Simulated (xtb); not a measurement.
(E)-2-bromo-1-fluoroprop-1-ene (C3H4BrF), SMILES C/C(Br)=C\F. All values are semi-empirical tight-binding results from xtb (GFN2-xTB unless named), good for trends rather than for accurate numbers. Coordinates come from a GFN2-xTB optimisation.

Optimised geometry:

```xyz
9

C     -1.3666    -1.0814     0.7868
C     -0.0966    -0.5500     0.2261
Br    -0.1467     1.2430    -0.4076
C      1.0570    -1.1921     0.1257
F      1.1852    -2.4599     0.5485
H     -1.6846    -0.4781     1.6371
H     -1.2279    -2.1111     1.1090
H     -2.1558    -1.0422     0.0360
H      1.9721    -0.7936    -0.2841
```
Charge 0, spin multiplicity 1.

The point group as xtb finds it is Cs. The orbital gap is 4.45 eV and the zero-point energy is 38.3 kcal/mol. The G − E(el) at 298.15 K (modified RRHO) comes out as 19.0 kcal/mol and the static polarisability (D4 model) comes out as 58.6 bohr³. The solvation energy, GFN2-xTB/ALPB(water) comes out as -1.7 kcal/mol. The solvation energy, GFN2-xTB/ALPB(hexane) is -4.0 kcal/mol.

**Question.** Give the atomic charges and the Wiberg bond orders between heavy atoms. (Estimate from the structure and the level; the computed values follow.)

**Answer.** charges (e) C1 -0.10, C2 0.07, Br3 -0.15, C4 0.11, F5 -0.21, H6 0.07, H7 0.07, H8 0.07, H9 0.07. Bond orders C1–C2 1.04, C2–Br3 0.99, C2–C4 1.82, C4–F5 0.97.
